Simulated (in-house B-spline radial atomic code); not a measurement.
**Ionising the hassium ion Hs⁴⁺ with different functionals**

Computed with a radial B-spline atomic code at the basis-set limit: scalar-relativistic (spin-free X2C) Hamiltonian, Fermi nucleus of rms radius 5.96664 fm, spin-polarised at highest spin, spherical fractional occupations for the functionals, and exact exchange of hybrids averaged over the configuration. The ionisation energy is the difference of two self-consistent energies, [Rn] 5f14 6d4 → [Rn] 5f14 6d3, without Breit or QED terms; ε is the level of the shell that loses the electron (its least bound occupied spin orbital). There is no spin-orbit coupling in this Hamiltonian.

```csv
method,rung,ΔSCF (eV),-ε(6d) (eV)
PBE0,global hybrid,51.42,47.00
B3LYP,global hybrid,?,?
TPSSh,global hybrid,51.34,45.95
BHandHLYP,global hybrid,51.14,48.32
r2SCAN0,global hybrid,51.62,47.24
B97-1,global hybrid,51.17,46.49
HSE06,range-separated hybrid,?,?
wB97X,range-separated hybrid,50.86,49.09
CAM-B3LYP,range-separated hybrid,51.26,48.29
LC-wPBE,range-separated hybrid,51.26,49.80
```

**Question.** What does HSE06 give?

**Answer.** ΔSCF 51.37 eV, and -ε(6d) = 46.54 eV.

**Question.** What does B3LYP give?

**Answer.** ΔSCF 51.33 eV, and -ε(6d) = 46.54 eV.

**Question.** Among the functionals, which spreads more, the ΔSCF values or the orbital energies?

**Answer.** The orbital energies: ΔSCF values span about 0.76 eV and the orbital energies 3.85 eV; here energy differences depend much less on the functional than eigenvalues do.

**Question.** How do they compare with the NIST value?

**Answer.** NIST lists 51.2 eV ± 0.5 (semi-empirical, ground level to ground level). Errors run from -0.34 to +0.42 eV; all lie within about twice that uncertainty, so the table can't rank the methods.

Cost: 10 timed runs behind this took 0.65 to 6.2 s of wall time each (median 0.86 s), on one thread (processor not recorded).
